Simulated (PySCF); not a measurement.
# Correlation energy of Ge (germanium, neutral)

[Ar] 3d10 4s1 4p2 5s1, high-spin 5P determinant (an excited configuration). Calculation: PySCF 2.14, in aug-cc-pwCVTZ-PP with ECP10MDF; a scalar-relativistic core potential. Frozen: 3s2 3p6 3d10; 4 electrons correlated.

```tsv
level	correlation energy (mhartree)
CCSD	-20.57
(T)	-0.33
CCSD(T)	-20.90
```

Diagnostics: T1 = 0.012, D1 = 0.0320, largest double amplitude 0.034.

Is a single reference adequate?

Yes, within this model without spin-orbit coupling: T1 lies below 0.03 and no double amplitude reaches 0.07.
